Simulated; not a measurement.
The gradient vanishes at this geometry of Sb2H2 (point group D∞h).

```xyz
4

Sb     0.0000     0.0000    -1.3704
Sb     0.0000     0.0000     1.3704
H      0.0000     0.0000    -3.1739
H      0.0000     0.0000     3.1739
```
Charge 0, spin multiplicity 1.

### Question
Is this stationary point a minimum or a saddle point for PBE/def2-TZVP with def2 ECPs, restricted? Give the evidence from the Hessian.

### Answer
Saddle of order 2, 575i, 575i cm⁻¹. Vibrational wavenumbers (cm⁻¹): 575i, 575i, 169, 570, 570, 1551, 1635. The lowest imaginary mode moves mainly H4, H3. Stepping along it and relaxing lowers the energy by 52.8 kcal/mol: the network is kept, and the end is a cis-bent chain H–Sb–Sb–H, SMILES [H]/[Sb]=[Sb]\[H] (that point against this one: H–Sb 1.73 against 1.80 Å; Sb–Sb 2.67 against 2.74 Å; sorted bond angles differing by up to 86°), and the point group is then C2v (minimum). Another start of this set ends 2.13 kcal/mol lower than the final point (a trans-bent chain H–Sb–Sb–H; that end against this one: another conformation, H–Sb–Sb–H torsions 180° against 0°; C2h). Spin–orbit coupling is left out, which matters for heavy atoms.
